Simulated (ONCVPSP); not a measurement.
radium (Ra): ONCV pseudisation with PBEsol, scalar-relativistic reference atom.

| Property | Result |
| --- | --- |
| Element | Ra (Z = 88) |
| Generator | ONCVPSP 4.0.1 |
| Type | optimised norm-conserving Vanderbilt (ONCV) |
| Functional | PBEsol |
| Relativity | scalar-relativistic |
| Frozen core | [Xe] 4f14 5d10 |
| Valence charge | 10 |
| Reference configuration | 6s2 6p6 7s1.75 (charge +0.25) |
| Partial waves | 6s+7s: rc 3.15 bohr, ncon 4, nbas 8, qcut 4.2 1/bohr, 2 projectors; 6p: rc 2.75 bohr, ncon 4, nbas 7, qcut 5.1 1/bohr, 2 projectors, debl 2 Ha; d scattering state at 0.1 Ha: rc 2.55 bohr, ncon 3, nbas 6, qcut 4.2 1/bohr, 2 projectors, debl 1.4 Ha |
| Local potential | polynomial inside 1.80 bohr (lpopt 4, dvloc0 6 Ha) |
| Core correction | Teter function, fcfact 3.75, rcfact 1.75 |

In the d channel the program set the typed energies aside and used 0.050, 1.450 Ha.

All-electron outer shells of the reference configuration (PBEsol, scalar-relativistic, ld1.x):

| shell | level (eV) | outermost node (bohr) | outermost maximum (bohr) |
| --- | --- | --- | --- |
| 6s | -36.35 | 0.86 | 1.51 |
| 6p | -17.92 | 0.98 | 1.84 |
| 7s | -4.36 | 1.99 | 4.00 |

What the tests gave:

- Cutoffs needed: 7.7 Ha and 9.7 Ha (the cutoffs (Ha) at which the residual kinetic energy of the hardest occupied pseudo-wave falls to 1 and 0.1 mHa per electron)
- Ghost test: no bound ghost flagged; GHOST(+) flagged for p at 343.9 eV
- Largest excitation error: -58 meV (all-electron minus pseudo) for 6s2 6p6 7s0, out of 4 test configurations
- rms error of d²Exc/dni dnj: 6.21 mHa without and 2.96 mHa with the model core

Generation and tests took about 4.8 s on one core of a shared server CPU.
